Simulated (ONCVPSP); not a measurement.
How hard is this Fr (Z = 87) ONCV potential?

francium, optimised norm-conserving Vanderbilt (ONCV), made with ONCVPSP 4.0.1 (PBE, scalar-relativistic). Core [Xe] 4f14 5d10, reference 6s2 6p6 6d1. Waves: 6s: rc 1.95 bohr, ncon 5, nbas 9, qcut 2.6 1/bohr, 3 projectors, debl 1.3 Ha; 6p: rc 2.20 bohr, ncon 4, nbas 7, qcut 3.1 1/bohr, 2 projectors, debl 3 Ha; 6d: rc 4.00 bohr, ncon 3, nbas 6, qcut 2 1/bohr, 2 projectors, debl 3.7 Ha. Local part: polynomial inside 1.55 bohr (lpopt 5, dvloc0 0 Ha). Core correction: Teter function, fcfact 4.5, rcfact 1.45.

**Question.** For each optimised wave give the share of its norm inside rc, the residual kinetic energy above qcut (Ha) and the cutoffs (Ha) for errors of 10, 1, 0.1 and 0.01 mHa per electron.

**Answer.**

```csv
wave,norm inside rc,residual KE,10 mHa,1 mHa,0.1 mHa,0.01 mHa
6s,0.665,9.3e-02,26.7,54.7,62.4,69.6
s projector 2,0.124,6.5e-02,7.9,29.7,66.7,80.5
s projector 3,0.085,1.4e-01,11.2,29.0,73.3,84.8
6p,0.522,9.1e-03,4.5,23.3,29.8,37.1
p projector 2,0.132,6.8e-02,9.0,28.2,36.2,40.8
6d,0.218,9.4e-04,1.2,2.0,6.4,10.4
d projector 2,0.196,9.1e-01,7.1,9.7,17.4,41.0
```

The occupied waves need 55 Ha and 62 Ha for 1 and 0.1 mHa. Note: ghosts flagged at negative energy: s at -2348.9 eV; GHOST(+) flagged for d at 34.3 eV, s at 62.7 eV, p at 93.1 eV. A true bound ghost makes a file unfit for plane-wave use.

Cost: the ONCVPSP run behind this took 7.7 s (wall time) on one thread (processor not recorded).
